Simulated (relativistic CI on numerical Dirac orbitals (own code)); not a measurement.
# Electric-dipole transitions in Fr XXXIX

Computed by Dirac-Coulomb-Breit CI, orbitals from a KLI potential per configuration, a model potential for QED, unscaled Slater integrals (own radial code, finite nucleus).

CI space (outside the closed core [Ar] 3d10): 4s2.4p6.4d10.4f3, 4s2.4p6.4d9.4f4, 4s2.4p6.4d10.4f2.5s, 4s2.4p5.4d10.4f4, 4s2.4p6.4d10.4f2.5p, 4s2.4p6.4d10.4f.5s2, 4s2.4p6.4d10.4f.5s.5p, 4s.4p6.4d10.4f4, 4s2.4p6.4d10.4f2.5d, 4s2.4p6.4d9.4f3.5s, 4s2.4p6.4d9.4f2.5s2, 4s2.4p6.4d10.4f2.6s, 4s.4p6.4d10.4f2.5s2. Levels of other configurations are missing.

```csv
λ vac (Å),Lower,Upper,A (s⁻¹),log gf,S velocity/length
41.634,4s2.4p6.4d10.4f3 4I°_9/2 [1],4s2.4p6.4d9.4f4 4H_7/2 [197],2.09e+10,-1.36,0.67
41.681,4s2.4p6.4d10.4f3 4I°_9/2 [1],4s2.4p6.4d9.4f4 4G_9/2 [193],7.89e+09,-1.69,0.77
41.747,4s2.4p6.4d10.4f3 4I°_9/2 [1],4s2.4p6.4d9.4f4 4I_9/2 [189],2.25e+11,-0.23,0.71
41.824,4s2.4p6.4d10.4f3 4I°_9/2 [1],4s2.4p6.4d9.4f4 4G_9/2 [179],1.29e+10,-1.47,0.72
41.892,4s2.4p6.4d10.4f3 4I°_9/2 [1],4s2.4p6.4d9.4f4 4D_7/2 [174],2.26e+10,-1.32,0.64
41.967,4s2.4p6.4d10.4f3 4I°_9/2 [1],4s2.4p6.4d9.4f4 4H_7/2 [168],4.23e+10,-1.05,0.63
42.009,4s2.4p6.4d10.4f3 4I°_9/2 [1],4s2.4p6.4d9.4f4 4G_7/2 [166],9.08e+10,-0.72,0.63
42.112,4s2.4p6.4d10.4f3 4I°_9/2 [1],4s2.4p6.4d9.4f4 2G_9/2 [159],6.85e+09,-1.74,0.64
42.301,4s2.4p6.4d10.4f3 4I°_9/2 [1],4s2.4p6.4d9.4f4 4G_7/2 [143],1.64e+10,-1.45,0.65
42.619,4s2.4p6.4d10.4f3 4F°_3/2 [2],4s2.4p6.4d9.4f4 4D_3/2 [196],2.74e+10,-1.53,0.71
42.694,4s2.4p6.4d10.4f3 4F°_3/2 [2],4s2.4p6.4d9.4f4 4D_3/2 [191],2.57e+10,-1.55,0.68
42.792,4s2.4p6.4d10.4f3 4I°_9/2 [1],4s2.4p6.4d9.4f4 4H_9/2 [119],7.57e+09,-1.68,0.71
42.821,4s2.4p6.4d10.4f3 4I°_11/2 [3],4s2.4p6.4d9.4f4 4H_13/2 [200],1.05e+10,-1.39,0.78
42.831,4s2.4p6.4d10.4f3 4I°_9/2 [1],4s2.4p6.4d9.4f4 4I_9/2 [117],1.03e+10,-1.55,0.67
42.918,4s2.4p6.4d10.4f3 4I°_11/2 [3],4s2.4p6.4d9.4f4 4G_9/2 [193],1.20e+10,-1.48,0.64
43.342,4s2.4p6.4d10.4f3 4G°_5/2 [4],4s2.4p6.4d9.4f4 4G_7/2 [185],1.20e+10,-1.57,0.73
43.902,4s2.4p6.4d10.4f3 2G°_7/2 [9],4s2.4p6.4d9.4f4 4G_9/2 [193],1.13e+10,-1.49,0.78
44.137,4s2.4p6.4d10.4f3 2G°_9/2 [5],4s2.4p6.4d9.4f4 4K_11/2 [147],8.08e+09,-1.55,0.71
44.321,4s2.4p6.4d10.4f3 2K°_15/2 [10],4s2.4p6.4d9.4f4 4K_17/2 [183],6.70e+09,-1.45,0.79
44.481,4s2.4p6.4d10.4f3 4I°_9/2 [1],4s2.4p6.4d9.4f4 6G_7/2 [60],5.68e+09,-1.87,0.61
```

Terms are leading LS components. Brackets give the number of a level in order of energy, since labels repeat. The list gives strong lines, with weight on those to low levels, among the lowest 200 of 2977 levels, so that lines to higher ones, which can be the strongest, are missing. Levels whose partners in the same complex of configurations lie outside the list can be far off, and so can their lines. Rates are taken at the computed energies, electric ones in the length gauge. A velocity-to-length ratio far from 1 marks an uncertain rate.

At this charge energies of transitions that change n are usually good to better than 1 %, and those within a shell (Δn = 0) to a few per cent. Terms inside the open d or f shell come out 10 to 20 % too wide with unscaled integrals.

LS names give the leading component of a level, which can be under half, so a name can repeat, a term be missing and a line seem to break the LS rules.

Time and hardware: the run behind this took 3.2 s of wall time on one thread (processor not recorded).
